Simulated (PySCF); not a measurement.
Telling isomers of C₆H₈N₂O apart by NMR

[PySCF 2.14: coordinates at the GFN2-xTB level; GIAO PBE0/pcSseg-1 shieldings; single conformer; no relativistic terms; one averaged value for each set of equivalent atoms; isolated molecule]

References, each an isolated molecule treated in the same way: $^{1}$H, $^{13}$C vs TMS. Where no couplings were computed, multiplicities follow the n + 1 count of equivalent neighbours, and m marks all less simple cases (inequivalent or close neighbours, rings, F or P nearby). Shifts are as computed. Against solution values, carbons near 30 ppm lie about +3 ppm off and those near 130 ppm about +5 ppm. Of 1211 compounds with measured shifts, 218 miss one by over three times the rms of a fit or turn the order of signals round; such compounds aren't used in these exercises.

(1) Tabulate the signals of `Cc1nnc(C2CC2)o1`, `Cc1cnn(C)c1C=O`, `COc1cc(C)cnn1`, `CCOc1cnccn1` and their relative energies.

(2) What is the quickest way to tell Cc1nnc(C2CC2)o1 from Cc1cnn(C)c1C=O?

(3) What is the quickest way to tell Cc1nnc(C2CC2)o1 from COc1cc(C)cnn1?

(4) What is the quickest way to tell Cc1cnn(C)c1C=O from COc1cc(C)cnn1?

## Answers

(1) 
```tsv
SMILES	carbon types	δC	δH	E rel. (kcal/mol)
Cc1nnc(C2CC2)o1	2×C 1×CH 2×CH2 1×CH3	175.2, 168.0, 13.6, 10.8, 10.8	2.54 (s, 3H), 2.44 (m, 1H), 1.06 (m, 2H), 0.94 (m, 2H)	20.2
Cc1cnn(C)c1C=O	2×C 2×CH 2×CH3	182.9, 141.3, 140.1, 132.9, 42.5, 10.8	10.36 (s, 1H), 7.30 (s, 1H), 4.23 (s, 3H), 2.54 (s, 3H)	3.7
COc1cc(C)cnn1	2×C 2×CH 2×CH3	171.2, 152.0, 143.7, 118.9, 56.8, 20.8	9.05 (s, 1H), 6.76 (s, 1H), 4.37 (s, 3H), 2.38 (s, 3H)	17.7
CCOc1cnccn1	1×C 3×CH 1×CH2 1×CH3	167.0, 147.6, 142.0, 139.9, 66.2, 16.6	8.55 (s, 1H), 8.44 (m, 1H), 8.37 (m, 1H), 4.43 (q, 2H), 1.54 (t, 3H)	0.0
```

Energies are electronic energies at PBE0/pcSseg-1 on these geometries, without zero-point or thermal terms, each for the one conformer computed, which needn't be the lowest.

(2) Count the carbon signals: 5 against 6. The first has a three-membered-ring carbon (CH) at 10.8 ppm, the second an aldehyde carbonyl carbon (CH) at 182.9 ppm. Their most deshielded carbons lie at 175.2 and 182.9 ppm. In the proton spectra the most deshielded non-exchanging signals are 2.54 (s, 3H) and 10.36 (s, 1H).

(3) Count the carbon signals: 5 against 6. The first has a three-membered-ring carbon (CH) at 10.8 ppm, the second an aromatic CH next to a ring nitrogen at 152.0 ppm. Their most deshielded carbons lie at 175.2 and 171.2 ppm. In the proton spectra the most deshielded non-exchanging signals are 2.54 (s, 3H) and 9.05 (s, 1H).

(4) Both give the same number of carbon signals, with the same numbers of each carbon type, so the positions decide. The first has an aldehyde carbonyl carbon (CH) at 182.9 ppm, the second an aromatic carbon bearing oxygen (C) at 171.2 ppm. In the proton spectra the most deshielded non-exchanging signals are 10.36 (s, 1H) and 9.05 (s, 1H).

Time and hardware: 4 timed runs behind this (PBE0/pcSseg-1 NMR shielding; inputs of 17 atoms) needed 77 s to 1.7 min of wall time each, on one thread (processor not recorded).
